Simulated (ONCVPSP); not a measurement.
Cutoff test, Sc (Z = 21), ONCV

* Element: Sc
* Generator: ONCVPSP 4.0.1
* Type: optimised norm-conserving Vanderbilt (ONCV)
* Functional: PBE
* Relativity: scalar-relativistic
* Frozen core: [Ne]
* Valence charge: 11
* Reference configuration: 3s2 3p6 3d1 4s1 (charge +1)
* Partial waves: 3s+4s: rc 1.50 bohr, ncon 5, nbas 8, qcut 8.1 1/bohr, 2 projectors; 3p: rc 1.70 bohr, ncon 4, nbas 8, qcut 8.4 1/bohr, 2 projectors, debl 0.8 Ha; 3d: rc 2.30 bohr, ncon 3, nbas 8, qcut 6.6 1/bohr, 2 projectors, debl 4 Ha
* Local potential: polynomial inside 0.95 bohr (lpopt 5, dvloc0 4 Ha)
* Core correction: Teter function, fcfact 5, rcfact 1.8

In the p channel the program set the typed energies aside and used -1.493, 0.250 Ha.

**Question.** For each optimised wave give the share of its norm inside rc, the residual kinetic energy above qcut (Ha) and the cutoffs (Ha) for errors of 10, 1, 0.1 and 0.01 mHa per electron.

**Answer.**

```
         wave  norm inside rc  residual KE  10 mHa  1 mHa  0.1 mHa  0.01 mHa
           3s           0.861      4.8e-05    20.1   26.1     31.0      66.7
           4s           0.044      1.2e-05    14.0   22.3     28.2      34.0
           3p           0.873      8.2e-09    13.4   18.1     22.1      26.0
p projector 2           0.041      1.2e-08     9.7   14.4     18.6      22.2
           3d           0.785      1.7e-06    13.2   16.2     18.4      20.2
d projector 2           0.175      3.3e-04    17.9   20.5     37.9      93.9
```

The occupied waves need 26 Ha and 31 Ha for 1 and 0.1 mHa.

Run time: the ONCVPSP run behind this needed 3.6 s of wall time on one thread (processor not recorded).
